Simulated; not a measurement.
`C[NH][ZnH]` + `BS` → `B[S][ZnH]` + CH₃NH₂ at 298.15 K and 1 bar (ligand exchange at a Zn–N bond).

Gas-phase electronic energies from the program, PBE0-D4/def2-TZVP geometries. CCSD(T)/CBS adds triple-zeta CCSD(T) − MP2 to the extrapolated MP2 energy (def2 sets, frozen cores). This one scheme is used for every species. Scalar relativity is left out up to krypton.

| species | CCSD(T)/CBS energy (Eh) | H − E (kJ/mol) | S (J/(mol·K)) |
| --- | --- | --- | --- |
| `C[NH][ZnH]` | -1874.12279 | 172.4 | 305.0 |
| `BS` | -424.38198 | 90.6 | 245.0 |
| `B[S][ZnH]` | -2202.78318 | 91.3 | 306.3 |
| CH₃NH₂ | -95.75281 | 180.0 | 240.4 |

H − E and S are ideal-gas, rigid-rotor, harmonic terms from PBE0-D4/def2-TZVP. 1 Eh = 2625.50 kJ/mol, R = 8.31446 J/(mol·K).

Problem. By hand: ΔE, ΔH, ΔS and ΔG.

Solution. ΔE = (-2202.78318) + (-95.75281) − (-1874.12279) − (-424.38198) = -0.03122 Eh = -82.0 kJ/mol. Δ(H − E) = 91.3 + 180.0 − 172.4 − 90.6 = 8.3, so ΔH = -73.7 kJ/mol. ΔS = 306.3 + 240.4 − 305.0 − 245.0 = -3.3 J/(mol·K). ΔG = -73.7 − 298.15 × (-3.3)/1000 = -72.7 kJ/mol.

Problem. By hand: the equilibrium constant, and the temperature at which ΔG would vanish if ΔH and ΔS stayed fixed.

Solution. log₁₀ K = −ΔG/(RT ln 10) = 12.7. ΔG = 0 at ΔH/ΔS = 22333 K, far beyond where these terms or the molecules hold.

The number of gas molecules stays the same, so ΔS is small and ΔH decides. A doubt of 5 kJ/mol in ΔE shifts log₁₀ K by 0.9 here. These are equilibria of isolated gas molecules and say nothing of rates. Largest T1 diagnostic: 0.017 (customary marks: 0.02 for closed shells, 0.045 for open ones).

Wall times of runs on species here (5 to 8 atoms): PBE0-D4/def2-TZVP relaxation (4 runs), 4.1 to 28 s each; PBE0-D4/def2-TZVP vibrational analysis (4 runs), 8 to 59 s each. They ran on 2 threads of AMD EPYC 7R13 or Intel Xeon Platinum 8581C (where recorded). Some hosts were shared with other jobs. The program was a development build.
